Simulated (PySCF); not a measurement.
# Oscillator strengths, rates and cross-sections

C6H8O2Si.
SMILES: `C#CCC(=O)O[SiH2]C=C`

Theory: PySCF, TDDFT PBE0/def2-SVPD, vertical, gas phase, core orbitals frozen in the response. One conformer (not necessarily the lowest) at the GFN2-xTB geometry, without solvent, vibrations or thermal averaging. Torsions of this conformer, `[CH:1]#[C:2][CH2:3][C:4](=[O:5])[O:6][SiH2:7][CH:8]=[CH2:9]`: C2–C3–C4–O5 -99°, C3–C4–O6–Si7 -177°, C4–O6–Si7–C8 -66°, O6–Si7–C8–C9 -157°.

Computed singlets with f of 0.002 or more:

```csv
state,ν̃ (cm⁻¹),f
S1,45390,0.015
S2,50430,0.0027
S3,51700,0.0040
S4,53100,0.0024
S5,53660,0.017
```

**Question.** Turn these into Einstein A coefficients, radiative lifetimes, transition dipoles and integrated cross-sections.

**Answer.** A / s⁻¹ = 0.6670 f (ν̃ / cm⁻¹)² and τ = 1/A in vacuum; |μ| follows from f = (2/3) ΔE |μ|² (atomic units, 1 au = 2.5417 D); ∫σ dE = 109.76 f Mb·eV.

```csv
state,A (s⁻¹),τ,|μ| (D),∫σ dE (Mb·eV)
S1,2.1×10⁷,48 ns,0.84,1.7
S2,4.5×10⁶,220 ns,0.33,0.29
S3,7.2×10⁶,140 ns,0.41,0.44
S4,4.4×10⁶,230 ns,0.31,0.26
S5,3.3×10⁷,30 ns,0.83,1.9
```

Leading configurations: S1 H→L+1 (64%); S2 H-1→L+1 (74%); S3 H→L (84%); S4 H-4→L (60%); S5 H-3→L+1 (38%) (H = HOMO, L = LUMO).

Only emission to the ground state at the vertical energy is counted.

**Question.** Which computed singlets stay under f = 0.002?

**Answer.** S6 (6.85 eV, f 0.0014).

**Question.** Suppose S1 emitted 0.3 eV lower with the same transition dipole. How would A change?

**Answer.** At fixed |μ|, A goes as the cube of the energy: (5.33/5.63)³ = 0.85, which makes τ about 57 ns.

**Question.** What is the integrated cross-section of all computed states together?

**Answer.** Σf = 0.043 over S1 to S6, so 109.76 × Σf ≈ 4.71 Mb·eV.

Run time: the TDDFT PBE0/def2-SVPD run behind this (17 atoms in its input) took 2 min (wall time) on one thread (processor not recorded).
